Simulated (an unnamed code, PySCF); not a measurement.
This PySCF input computes a CCSD(T)/cc-pVDZ energy:

```python
from pyscf import gto, scf, mp, cc as ccmod

mol = gto.M(
    atom='''
    O    -1.08396401   -0.68875918   -0.14388065
    C    -0.05368150    0.01001548    0.00447233
    O    -0.24401730    1.19658453    0.32287183
    O     1.14037887   -0.53279095   -0.17912323
    H     1.82290855    0.13963195   -0.02577764
    ''',
    basis='cc-pvdz',
    charge=0,
    spin=1,
    verbose=4,
)

mf = scf.UHF(mol)
mf.conv_tol = 1e-10
mf.max_cycle = 100
mf.kernel()
mo, _, stable, _ = mf.stability(return_status=True)
if not stable:
    mf.kernel(mf.make_rdm1(mo, mf.mo_occ))
mp2 = mp.MP2(mf, frozen=4).run()
cc = ccmod.CCSD(mf, frozen=4)
cc.max_cycle = 100
cc.kernel()
et = cc.ccsd_t()
print(f'E(CCSD(T)) = {cc.e_tot + et:.9f}')
```

Write an input for the same energy in the unnamed code and say what it gives.


Unnamed-code input:
```yaml
crystal:
  periodic: [false, false, false]
  atoms:
    - {symbol: O, position_ang: [-1.08396401, -0.68875918, -0.14388065]}
    - {symbol: C, position_ang: [-0.05368150, 0.01001548, 0.00447233]}
    - {symbol: O, position_ang: [-0.24401730, 1.19658453, 0.32287183]}
    - {symbol: O, position_ang: [1.14037887, -0.53279095, -0.17912323]}
    - {symbol: H, position_ang: [1.82290855, 0.13963195, -0.02577764]}
basis:
  gaussian:
    orbitals: cc-pVDZ
magnetization: {spin_polarized: true, initial_magnetization: 1}
correlation: {method: ccsd_t, electrons: outside_noble_gas}
```
It gives -263.70800 Eh, and PySCF -263.70664 Eh, a difference of 1.36 mEh. That is more than fitting and grids explain: the two runs ended on different electronic states or use different definitions.

It need not be the lowest isomer of its formula.
